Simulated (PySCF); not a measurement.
# Steps of a relaxation of Lu(Cp)(NC)2

Lu(Cp)(NC)2 (singlet). PySCF 2.14.0, RKS PBE0, Lu def2-SVP with ECP28, C def2-SVP, H def2-SVP, N def2-SVP; non-relativistic Hamiltonian with scalar-relativistic core potentials where named; density fitting; no spin-orbit coupling. Origin of the start: template. Columns: position (Å) and force (eV/Å). Energies are counted from the last step; some of the 20 steps are shown. Forces carry noise of the integration grid, about 0.01 to 0.03 eV/Å.

Run from Python with OMP_NUM_THREADS=4. Where DIIS fails, smearing, a level shift and second-order steps follow.
It took 6.4 min on 4 threads of Arm Neoverse V1, on a shared host, from the converged density of the start.

```xyz
15
step 0  E = 0.388 eV
Lu    0.0000    0.0000   -0.1550     0.00    0.01   -3.10
C     0.0000    1.2100    2.0384     0.00   -0.26    0.06
C    -1.1508    0.3739    2.0384     0.10   -0.12    0.30
C    -0.7112   -0.9789    2.0384     0.03    0.24    0.16
C     0.7112   -0.9789    2.0384    -0.03    0.24    0.16
C     1.1508    0.3739    2.0384    -0.10   -0.12    0.30
H     0.0000    2.3000    2.0884     0.00    0.02   -0.06
H    -2.1874    0.7107    2.0884     0.01   -0.02   -0.10
H    -1.3519   -1.8607    2.0884    -0.02    0.01   -0.07
H     1.3519   -1.8607    2.0884     0.02    0.01   -0.07
H     2.1874    0.7107    2.0884    -0.01   -0.02   -0.10
N     1.6956    0.0000   -1.6700    -1.14    0.00    1.48
C     2.5756    0.0000   -2.4562     0.26    0.00   -0.21
N    -1.6956    0.0000   -1.6700     1.14    0.00    1.48
C    -2.5756    0.0000   -2.4562    -0.26    0.00   -0.21
```

```xyz
15
step 6  E = 0.010 eV
Lu    0.0000    0.0125   -0.2817     0.00   -0.01    0.14
C     0.0000    1.2065    1.9708     0.00   -0.05   -0.08
C    -1.1502    0.3727    1.9794     0.04   -0.02   -0.04
C    -0.7112   -0.9739    1.9691     0.02    0.05   -0.07
C     0.7112   -0.9739    1.9691    -0.02    0.05   -0.07
C     1.1502    0.3727    1.9794    -0.04   -0.02   -0.04
H     0.0000    2.2977    2.0037     0.00    0.00    0.00
H    -2.1880    0.7073    1.9885     0.00    0.00    0.00
H    -1.3546   -1.8552    1.9866     0.00    0.00    0.00
H     1.3546   -1.8552    1.9866     0.00    0.00    0.00
H     2.1880    0.7073    1.9885     0.00    0.00    0.00
N     1.8004   -0.0022   -1.4527     0.02    0.00   -0.02
C     2.7180   -0.0071   -2.2037    -0.09    0.00    0.10
N    -1.8004   -0.0022   -1.4527    -0.02    0.00   -0.02
C    -2.7180   -0.0071   -2.2037     0.09    0.00    0.10
```

```xyz
15
step 13  E = 0.002 eV
Lu    0.0000    0.0086   -0.2780     0.00    0.00   -0.07
C     0.0000    1.2055    1.9467     0.00   -0.01   -0.01
C    -1.1498    0.3724    1.9569     0.01   -0.01    0.00
C    -0.7109   -0.9733    1.9465     0.00    0.01   -0.01
C     0.7109   -0.9733    1.9465     0.00    0.01   -0.01
C     1.1498    0.3724    1.9569    -0.01   -0.01    0.00
H     0.0000    2.2968    1.9712     0.00    0.01    0.01
H    -2.1874    0.7065    1.9555    -0.01    0.00    0.01
H    -1.3548   -1.8540    1.9554     0.00   -0.01    0.01
H     1.3548   -1.8540    1.9554     0.00   -0.01    0.01
H     2.1874    0.7065    1.9555     0.01    0.00    0.01
N     1.8205   -0.0020   -1.4136     0.03    0.00   -0.04
C     2.7813   -0.0051   -2.1072    -0.05    0.00    0.05
N    -1.8205   -0.0020   -1.4136    -0.03    0.00   -0.04
C    -2.7813   -0.0051   -2.1072     0.05    0.00    0.05
```

**Question.** Where does the relaxation end?

**Answer.** It converges at step 19 in Cs:
```xyz
15
step 19  E = 0
Lu    0.0000    0.0074   -0.2948
C     0.0000    1.2053    1.9318
C    -1.1497    0.3721    1.9430
C    -0.7110   -0.9733    1.9327
C     0.7110   -0.9733    1.9327
C     1.1497    0.3721    1.9430
H     0.0000    2.2966    1.9618
H    -2.1876    0.7061    1.9465
H    -1.3552   -1.8540    1.9480
H     1.3552   -1.8540    1.9480
H     2.1876    0.7061    1.9465
N     1.8255   -0.0014   -1.4200
C     2.8370   -0.0041   -2.0361
N    -1.8255   -0.0014   -1.4200
C    -2.8370   -0.0041   -2.0361
```

**Question.** How did the contacts change?

**Answer.** 
| contact | start (Å) | end (Å) |
| --- | --- | --- |
| Lu1–C4 (Cp) | 2.505 | 2.536 |
| Lu1–N12 (NC) | 2.274 | 2.144 |
| Lu1–N14 (NC) | 2.274 | 2.144 |
| Lu1–C2 (Cp) | 2.505 | 2.528 |


No frequency check is given that shows the relaxed geometry to be a minimum.
